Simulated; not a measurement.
## Nudged elastic band run: BBrF$_{2}$H$_{2}$

input.yaml

```yaml
crystal:
  periodic: [false, false, false]
  atoms:
    - { symbol: B, position_ang: [0.01265, -0.3547, -0.081697] }
    - { symbol: F, position_ang: [0.058539, -0.485681, 1.243954] }
    - { symbol: F, position_ang: [1.151169, -0.454986, -0.746863] }
    - { symbol: H, position_ang: [-1.040124, -0.185411, -0.652355] }
    - { symbol: Br, position_ang: [0.051438, 2.967069, 1.131024] }
    - { symbol: H, position_ang: [0.034129, 1.796309, 1.963238] }
basis:
  gaussian: { orbitals: def2-SVP }
hamiltonian:
  xc: pbe
neb:
  order_check: false
  images: 5
  f_tol: 0.05
  max_iterations: 60
  final_atoms:
    - { symbol: B, position_ang: [0.01315257, 0.43861329, -0.18098739] }
    - { symbol: F, position_ang: [0.00073904, -0.14841362, 1.76753364] }
    - { symbol: F, position_ang: [1.15577737, -0.11712399, -0.55317364] }
    - { symbol: H, position_ang: [-1.05708823, -0.02663737, -0.4955954] }
    - { symbol: Br, position_ang: [0.08010631, 2.36563074, 0.30478065] }
    - { symbol: H, position_ang: [0.07511395, 0.77053095, 2.01474314] }
  initial_path:
    images:
      - { positions_ang: [[0.01265, -0.3547, -0.081697], [0.058539, -0.485681, 1.243954], [1.151169, -0.454986, -0.746863], [-1.040124, -0.185411, -0.652355], [0.051438, 2.967069, 1.131024], [0.034129, 1.796309, 1.963238]] }
      - { positions_ang: [[0.00700586, -0.2394877, -0.05078223], [0.03695963, -0.31560035, 1.38953856], [1.14728926, -0.3141296, -0.71367653], [-1.03810222, -0.12759707, -0.62996912], [0.07407614, 2.71885753, 0.98878295], [0.04057233, 1.5605572, 1.87340738]] }
      - { positions_ang: [[0.00136173, -0.1242754, -0.01986747], [0.01538026, -0.1455197, 1.53512311], [1.14340951, -0.17327321, -0.68049007], [-1.03608044, -0.06978315, -0.60758323], [0.09671429, 2.47064606, 0.8465419], [0.04701566, 1.3248054, 1.78357675]] }
      - { positions_ang: [[-0.00428241, -0.0090631, 0.0110473], [-0.00619911, 0.02456094, 1.68070767], [1.13952977, -0.03241681, -0.6473036], [-1.03405866, -0.01196922, -0.58519735], [0.11935243, 2.22243459, 0.70430085], [0.05345899, 1.0890536, 1.69374613]] }
      - { positions_ang: [[0.00152925, 0.14016236, -0.05296426], [-0.00388639, -0.03309724, 1.70964966], [1.14494563, -0.06065254, -0.61592695], [-1.04173519, -0.01685861, -0.55533003], [0.10627039, 2.27016664, 0.57112745], [0.06067731, 0.98287938, 1.80074513]] }
      - { positions_ang: [[0.00734091, 0.28938783, -0.11697583], [-0.00157368, -0.09075543, 1.73859165], [1.1503615, -0.08888826, -0.58455029], [-1.04941171, -0.02174799, -0.52546271], [0.09318835, 2.31789869, 0.43795405], [0.06789563, 0.87670517, 1.90774414]] }
      - { positions_ang: [[0.01315257, 0.43861329, -0.18098739], [0.00073904, -0.14841362, 1.76753364], [1.15577737, -0.11712399, -0.55317364], [-1.05708823, -0.02663737, -0.4955954], [0.08010631, 2.36563074, 0.30478065], [0.07511395, 0.77053095, 2.01474314]] }
```

Command:

```bash
$ dft run input.yaml --threads 2 --pin off --max-ram 3072MiB --backend cpu --events-out ev --progress --plain --runs-dir out
```

Output, in part (warnings, iteration lines, the closing report on the highest movable image, with atoms numbered from 0):

```
NEB end point (image 0): max|allowed force component| = 6.927e-3 eV/Å (the criterion of neb.relax_end_points is 1.000e-2)
NEB end point (image 6): max|allowed force component| = 2.706e-2 eV/Å (the criterion of neb.relax_end_points is 1.000e-2)
NEB iter   1: max|band force component| = 5.787e0 eV/Å  barrier→ = 2.2262 eV  barrier← = 1.4528 eV  Δτ_max = 0.1999 Å  (172 SCF iters)
NEB iter   2: max|band force component| = 3.105e0 eV/Å  barrier→ = 1.1001 eV  barrier← = 0.3267 eV  Δτ_max = 0.1973 Å  (154 SCF iters)
NEB iter   3: max|band force component| = 1.327e0 eV/Å  barrier→ = 1.0921 eV  barrier← = 0.3186 eV  Δτ_max = 0.1248 Å  (145 SCF iters)
NEB iter   4: max|band force component| = 1.662e0 eV/Å  barrier→ = 1.0625 eV  barrier← = 0.2890 eV  Δτ_max = 0.0641 Å  (145 SCF iters)
NEB iter   5: max|band force component| = 1.628e0 eV/Å  barrier→ = 1.0214 eV  barrier← = 0.2480 eV  Δτ_max = 0.0641 Å  (133 SCF iters)
NEB iter   6: max|band force component| = 1.318e0 eV/Å  barrier→ = 0.9646 eV  barrier← = 0.1912 eV  Δτ_max = 0.0637 Å  (130 SCF iters)
NEB iter   7: max|band force component| = 6.648e-1 eV/Å  barrier→ = 0.9039 eV  barrier← = 0.1304 eV  Δτ_max = 0.0634 Å  (134 SCF iters)
NEB iter   8: max|band force component| = 6.682e-1 eV/Å  barrier→ = 0.8657 eV  barrier← = 0.0922 eV  CI = image 4  Δτ_max = 0.0633 Å  (131 SCF iters)
NEB iter   9: max|band force component| = 2.782e-1 eV/Å  barrier→ = 0.9112 eV  barrier← = 0.1378 eV  CI = image 4  Δτ_max = 0.1221 Å  (132 SCF iters)
NEB iter  10: max|band force component| = 2.305e0 eV/Å  barrier→ = 0.9063 eV  barrier← = 0.1329 eV  CI = image 4  Δτ_max = 0.0615 Å  (135 SCF iters)
NEB iter  11: max|band force component| = 1.161e0 eV/Å  barrier→ = 0.9058 eV  barrier← = 0.1324 eV  CI = image 4  Δτ_max = 0.0634 Å  (137 SCF iters)
NEB iter  12: max|band force component| = 4.391e-1 eV/Å  barrier→ = 0.9058 eV  barrier← = 0.1324 eV  CI = image 4  Δτ_max = 0.1254 Å  (120 SCF iters)
NEB iter  13: max|band force component| = 9.890e-1 eV/Å  barrier→ = 0.9058 eV  barrier← = 0.1324 eV  CI = image 4  Δτ_max = 0.0637 Å  (113 SCF iters)
NEB iter  14: max|band force component| = 2.115e-1 eV/Å  barrier→ = 0.9058 eV  barrier← = 0.1324 eV  CI = image 4  Δτ_max = 0.0614 Å  (113 SCF iters)
NEB iter  15: max|band force component| = 4.519e-1 eV/Å  barrier→ = 0.9058 eV  barrier← = 0.1324 eV  CI = image 4  Δτ_max = 0.0303 Å  (110 SCF iters)
NEB iter  16: max|band force component| = 1.637e-1 eV/Å  barrier→ = 0.9058 eV  barrier← = 0.1324 eV  CI = image 4  Δτ_max = 0.0616 Å  (93 SCF iters)
NEB iter  17: max|band force component| = 1.348e0 eV/Å  barrier→ = 0.9058 eV  barrier← = 0.1324 eV  CI = image 4  Δτ_max = 0.0304 Å  (96 SCF iters)
NEB iter  18: max|band force component| = 2.536e-1 eV/Å  barrier→ = 0.9058 eV  barrier← = 0.1324 eV  CI = image 4  Δτ_max = 0.0384 Å  (104 SCF iters)
NEB iter  19: max|band force component| = 1.075e-1 eV/Å  barrier→ = 0.9058 eV  barrier← = 0.1324 eV  CI = image 4  Δτ_max = 0.0628 Å  (95 SCF iters)
NEB iter  20: max|band force component| = 1.616e0 eV/Å  barrier→ = 0.9058 eV  barrier← = 0.1324 eV  CI = image 4  Δτ_max = 0.0298 Å  (105 SCF iters)
NEB iter  21: max|band force component| = 1.176e0 eV/Å  barrier→ = 0.9058 eV  barrier← = 0.1324 eV  CI = image 4  Δτ_max = 0.0603 Å  (97 SCF iters)
NEB iter  22: max|band force component| = 5.667e-1 eV/Å  barrier→ = 0.9058 eV  barrier← = 0.1324 eV  CI = image 4  Δτ_max = 0.0615 Å  (95 SCF iters)
NEB iter  23: max|band force component| = 1.557e0 eV/Å  barrier→ = 0.9058 eV  barrier← = 0.1324 eV  CI = image 4  Δτ_max = 0.0304 Å  (99 SCF iters)
NEB iter  24: max|band force component| = 4.314e-1 eV/Å  barrier→ = 0.9058 eV  barrier← = 0.1324 eV  CI = image 4  Δτ_max = 0.0173 Å  (104 SCF iters)
NEB iter  25: max|band force component| = 8.814e-2 eV/Å  barrier→ = 0.9058 eV  barrier← = 0.1324 eV  CI = image 4  Δτ_max = 0.0075 Å  (96 SCF iters)
NEB iter  26: max|band force component| = 1.424e-2 eV/Å  barrier→ = 0.9058 eV  barrier← = 0.1324 eV  CI = image 4  Δτ_max = 0.0000 Å  (219 SCF iters)
Total energy: -76160.95489305 eV, -2798.8634685703 hartree
Atom 0 at     0.010974     0.228220     0.015098 Å, force     0.000000    -0.000012     0.000008 eV/Å
Atom 1 at     0.024370    -0.132208     1.554002 Å, force     0.000002    -0.000009    -0.000009 eV/Å
Atom 2 at     1.161058    -0.159638    -0.525604 Å, force    -0.000001     0.000004    -0.000002 eV/Å
Atom 3 at    -1.060775    -0.015490    -0.485524 Å, force    -0.000000     0.000002     0.000000 eV/Å
Atom 4 at     0.066653     2.354400     0.597769 Å, force     0.000001    -0.000001     0.000006 eV/Å
Atom 5 at     0.065521     1.007317     1.701560 Å, force    -0.000002     0.000016    -0.000002 eV/Å
Dipole moment:    -0.104440     0.031087     0.195627 e Å
```

It converged. A vibrational analysis at the climbing image gives one clearly imaginary mode, 575i cm⁻¹: a first-order saddle point. The orbitals stay closed-shell, which can raise the energy where a bond breaks towards radicals; this wasn't checked here.

Final band (atoms are numbered from 1 in the order of the input):

| image | path coordinate (Å) | energy (eV) | B1–F2 (Å) | Br5–H6 (Å) | B1–Br5 (Å) |
| --- | --- | --- | --- | --- | --- |
| 0 | 0.00 | 0.00 | 1.33 | 1.44 | 3.54 |
| 1 | 0.40 | 0.02 | 1.34 | 1.44 | 3.19 |
| 2 | 0.80 | 0.12 | 1.35 | 1.44 | 2.86 |
| 3 | 1.20 | 0.50 | 1.41 | 1.50 | 2.48 |
| 4 | 1.60 | 0.91 | 1.58 | 1.74 | 2.21 |
| 5 | 1.91 | 0.81 | 1.79 | 2.03 | 2.06 |
| 6 | 2.22 | 0.77 | 2.04 | 2.34 | 1.99 |

Time of the run: 2.3 min on 2 threads of Arm Neoverse V1 (shared host), peak memory 0.12 GiB.
